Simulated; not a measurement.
C₉H₁₀O₃Ru⁺, that is Ru(dmbd)(CO)3 with one electron fewer. Total charge 1; doublet. Geometry PBE-D4/def2-SVP, that of the neutral singlet; atoms count from 1.

Cartesian coordinates in Å:
```
Ru 1.252 -0.103 0.129
C 0.099 -1.242 -1.371
C -0.831 -0.624 -0.444
C -1.809 -1.448 0.353
C -0.726 0.808 -0.312
C -1.587 1.604 0.635
C 0.295 1.444 -1.123
H 0.140 -2.343 -1.366
H -2.784 -1.490 -0.180
H -1.450 -2.490 0.461
H -1.997 -1.040 1.364
H -2.538 1.882 0.132
H -1.083 2.546 0.927
H -1.845 1.049 1.557
H 0.493 2.508 -0.918
H 0.263 -0.797 -2.365
H 0.406 1.169 -2.184
C 1.731 1.128 1.509
O 2.001 1.902 2.332
C 2.898 -0.134 -0.836
O 3.867 -0.146 -1.475
C 1.530 -1.621 1.255
O 1.676 -2.563 1.920
```

In the def2 sets Ru takes a core potential; there is no spin–orbit coupling.

Estimate the Mulliken populations from the PBE0/def2-SVP orbitals of the program.


```csv
atom,charge (e),spin (α − β),d electrons
Ru1,-0.68,0.44,7.24
C2,0.09,0.11,–
C3,-0.28,0.05,–
C4,0.04,0.00,–
C5,-0.28,0.05,–
C6,0.04,0.00,–
C7,0.09,0.11,–
H8,0.12,-0.01,–
H9,0.12,0.02,–
H10,0.09,0.00,–
H11,0.08,0.00,–
H12,0.12,0.02,–
H13,0.09,0.00,–
H14,0.08,0.00,–
H15,0.12,-0.01,–
H16,0.13,0.01,–
H17,0.13,0.01,–
C18,0.28,0.02,–
O19,0.02,0.04,–
C20,0.27,0.10,–
O21,0.01,-0.01,–
C22,0.28,0.02,–
O23,0.02,0.04,–
```
Mulliken values depend strongly on the basis.

Where does the spin sit?

Summed by element: Ru 0.44, C 0.45, H 0.05, O 0.06, of 1 unpaired in all. Largest on single atoms: Ru1 0.44, C7 0.11, C2 0.11.

And the Mayer bond orders between heavy atoms (over 0.3)?

Ru1–C2 0.54 (2.21 Å); Ru1–C3 0.42 (2.22 Å); Ru1–C5 0.42 (2.22 Å); Ru1–C7 0.54 (2.21 Å); Ru1–C18 1.04 (1.91 Å); Ru1–C20 1.09 (1.91 Å); Ru1–C22 1.04 (1.91 Å); C2–C3 1.26 (1.45 Å); C3–C4 1.11 (1.51 Å); C3–C5 1.06 (1.44 Å); C5–C6 1.11 (1.51 Å); C5–C7 1.26 (1.45 Å); C18–O19 2.45 (1.16 Å); C20–O21 2.44 (1.16 Å); C22–O23 2.45 (1.16 Å).
